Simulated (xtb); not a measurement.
xtb input:

```bash
xtb mol.xyz --gfn 2 --sp --chrg 1 --uhf 1
```
mol.xyz:
```
3

Ba    -0.04697795    -0.86986741    -0.32433827
Cl     1.03325575     1.71937404    -0.37303954
Cl    -0.87850484     1.14607157     1.44144796
```

Q: Which total energy does the run end on?

A: -9.15405 Eh (GFN2-xTB).
